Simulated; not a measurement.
The multiplicity was assumed; other spin states weren't computed.

Z-matrix (Å, degrees):
```
Ti
C 1 2.2000
H 2 1.0933 1 130.55
C 2 1.4284 3 115.48 1 -86.32
H 4 1.0934 2 115.43 3 0.25
C 4 1.4277 5 115.44 2 -172.23
H 6 1.0935 4 115.42 5 0.12
C 6 1.4281 7 115.42 4 -172.10
H 8 1.0934 6 115.46 7 -0.31
C 2 1.4285 3 115.48 4 172.59
H 10 1.0934 2 115.42 3 -0.25
C 10 1.4278 11 115.44 2 172.23
H 12 1.0935 10 115.42 11 -0.18
C 12 1.4280 13 115.41 10 172.04
H 14 1.0934 12 115.46 13 0.31
C 1 2.3175 2 151.68 3 41.13
H 16 1.0905 1 120.21 2 110.42
C 16 1.4242 17 125.98 1 -89.05
H 18 1.0905 16 125.99 17 0.02
C 18 1.4242 19 126.00 16 -178.08
H 20 1.0905 18 125.99 19 -0.07
C 16 1.4243 17 125.99 18 178.10
H 22 1.0905 16 125.99 17 0.01
C 22 1.4242 23 125.98 16 178.12
H 24 1.0905 22 125.98 23 0.00
```
Charge 0, spin multiplicity 1.

Task: What is the computed dipole moment, total energy, LUMO, HOMO–LUMO gap, charge on the central atom (Mulliken), HOMO and vertical ionisation energy (Delta-SCF) (PBE-D3(BJ)/def2-TZVP // r2SCAN-D4/def2-SVP run with an electronic-structure code)?

Result: 
```
Property                                        Value
--------------------------------------  -------------
dipole moment                                  1.49 D
total energy                            -1313.3957 Ha
LUMO                                         -2.75 eV
HOMO–LUMO gap                                 1.68 eV
charge on the central atom (Mulliken)          0.52 e
HOMO                                         -4.43 eV
vertical ionisation energy (Delta-SCF)        6.80 eV
```
